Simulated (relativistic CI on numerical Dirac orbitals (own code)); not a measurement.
Th³⁶⁺: computed level list

These numbers are calculated, not measured: Dirac-Coulomb-Breit CI, separate exchange-only KLI orbitals for each configuration, model QED (radiative potential, 1s self-energy scaled to tabulated hydrogen-like ionisation energies), unscaled Slater integrals (own radial code, finite nucleus).

CI space (outside the closed core [Ar] 3d10 4p6 4d10): 4s2 4f8, 4s2 4f7 5s, 4s2 4f6 5s2, 4s 4f9, 4f10, 4f9 5s. Levels of other configurations are missing.

The lowest level is 4s2 4f8 7F_6, with 40 % of that term; Hund's rules for 4s2 4f8 give 7F with J = 6, in agreement.

```tsv
No.	Configuration	Term	J	E (cm⁻¹)	%	Landé g	Lifetime (s)
1	4s2 4f8	7F	6	0.0	40	1.336	
2	4s2 4f8	5D	4	15959.2	31	1.322	1.04e+04
3	4s2 4f8	5D	2	47173.6	24	1.354	1.34e+02
4	4s2 4f8	7F	5	53734.2	60	1.395	1.60e-04
5	4s2 4f8	7F	3	67210.5	45	1.380	1.45e-04
6	4s2 4f8	7F	6	74435.4	28	1.118	8.20e-05
7	4s2 4f8	7F	0	74910.8	33		1.28e+02
8	4s2 4f8	7F	1	83906.8	47	1.385	2.51e-04
9	4s2 4f8	3H	4	98303.2	20	1.100	8.57e-05
10	4s2 4f8	5L	10	102305.2	44	1.116	
11	4s2 4f8	3I	7	107940.2	24	1.104	2.31e-04
12	4s2 4f8	3K	8	119831.7	30	1.101	3.73e-02
13	4s2 4f8	5H	5	120183.9	23	1.110	9.67e-05
14	4s2 4f8	5L	9	125351.4	33	1.114	5.26e-03
15	4s2 4f8	5G	3	128218.7	25	0.931	1.25e-04
16	4s2 4f8	7F	4	128826.6	45	1.386	4.08e-05
17	4s2 4f8	3H	6	133255.9	22	1.069	4.60e-04
18	4s2 4f8	5G	5	136089.9	23	1.150	7.00e-05
19	4s2 4f8	7F	2	136306.5	33	1.029	7.35e-05
20	4s2 4f8	5G	2	142079.6	29	0.994	6.17e-05
21	4s2 4f8	3I	7	145541.3	26	1.089	1.20e-03
22	4s2 4f8	3H	6	154209.3	21	1.075	4.48e-05
23	4s2 4f8	5F	4	158259.5	28	1.230	4.35e-04
24	4s2 4f8	5D	3	159738.4	32	1.338	1.91e-04
25	4s2 4f8	7F	0	162164.9	42		3.28e-05
26	4s2 4f8	3H	5	162439.2	23	1.173	5.30e-05
27	4s2 4f8	5P	2	163884.1	26	1.519	2.29e-04
28	4s2 4f8	3H	4	167881.9	34	0.897	5.34e-04
29	4s2 4f8	3K	8	170586.4	32	1.100	1.51e-03
30	4s2 4f8	5G	6	170713.3	29	1.182	2.43e-04
31	4s2 4f8	5H	7	174049.8	42	1.101	9.21e-05
32	4s2 4f8	3P	2	177003.6	33	1.142	8.55e-05
33	4s2 4f8	5F	1	181398.6	41	0.614	5.89e-05
34	4s2 4f8	5L	10	182687.0	36	1.041	9.23e-05
35	4s2 4f8	5L	8	183238.3	43	1.112	1.29e-04
36	4s2 4f8	3G	5	183539.6	21	1.060	1.71e-04
37	4s2 4f8	5L	9	184910.5	45	1.106	1.06e-04
38	4s2 4f8	5G	4	191636.5	27	0.988	4.56e-05
39	4s2 4f8	5H	6	191882.6	44	1.110	7.26e-05
40	4s2 4f8	3D	3	193710.1	24	1.215	4.11e-05
41	4s2 4f8	5I	5	199593.8	24	1.046	4.74e-05
42	4s2 4f8	5I	7	199949.5	29	1.155	5.39e-04
43	4s2 4f8	3O	12	202487.0	70	1.053	6.10e+01
44	4s2 4f8	3O	11	203782.1	50	1.044	3.86e-04
45	4s2 4f8	5G	4	203822.8	21	1.109	4.83e-05
46	4s2 4f8	3P	0	205113.2	45		1.79e-03
47	4s2 4f8	5H	3	205920.7	36	0.810	8.73e-05
48	4s2 4f8	3I	6	207417.1	19	0.995	1.49e-04
49	4s2 4f8	3M	8	210157.8	29	1.038	7.66e-05
50	4s2 4f8	5K	9	211014.7	35	1.050	7.39e-05
51	4s2 4f8	3F	3	211176.0	37	0.969	9.94e-05
52	4s2 4f8	5I	6	213026.2	25	1.089	6.61e-05
53	4s2 4f8	5D	1	215591.6	32	1.280	6.24e-05
54	4s2 4f8	5D	3	216732.2	22	1.292	2.97e-05
55	4s2 4f8	5I	7	217778.5	28	1.063	1.04e-04
56	4s2 4f8	5G	2	219314.7	25	1.022	4.52e-05
57	4s2 4f8	5I	5	220186.9	30	1.003	7.23e-05
58	4s2 4f8	3M	10	223775.4	68	1.067	4.99e-04
59	4s2 4f8	3G	4	225180.5	29	1.141	6.94e-05
60	4s2 4f8	3D	1	225280.1	41	1.050	8.59e-05
61	4s2 4f8	5D	3	227034.6	37	1.248	3.88e-05
62	4s2 4f8	5K	7	231558.4	33	1.112	9.13e-05
63	4s2 4f8	5H	4	232023.9	25	1.045	4.90e-05
64	4s2 4f8	5F	2	232183.6	24	1.037	7.50e-05
65	4s2 4f8	3K	6	235091.1	18	1.016	6.41e-05
66	4s2 4f8	3H	4	235685.9	29	1.003	1.38e-04
67	4s2 4f8	3F	2	235870.5	31	1.041	2.26e-04
68	4s2 4f8	3K	8	235921.1	47	1.046	2.03e-04
69	4s2 4f8	3H	5	235981.4	31	1.008	1.26e-04
70	4s2 4f8	5D	1	238422.1	37	1.320	3.41e-05
```

Energies count from the lowest computed level; lifetimes are radiative, by E1, M1, E2, M2 decay to levels of this space only; some are left blank where a channel outside the calculation adds to the decay or the decay crosses a small, uncertain gap.

The mean weight of the leading LS term, summed over parents, in these 70 levels is 33 %, and that of the leading jj configuration (from the same eigenvectors) 71 %, so jj coupling describes them better and the LS labels are nominal.

At this charge energies of transitions that change n are usually good to better than 1 %, and those within a shell (Δn = 0) to a few per cent. Terms inside the open d or f shell come out 10 to 20 % too wide with unscaled integrals.

LS names give the leading component of a level, which can be under half, so a name can repeat, a term be missing and a line seem to break the LS rules.

Run time: the run behind this took 1.4 s of wall time on one thread (processor not recorded).
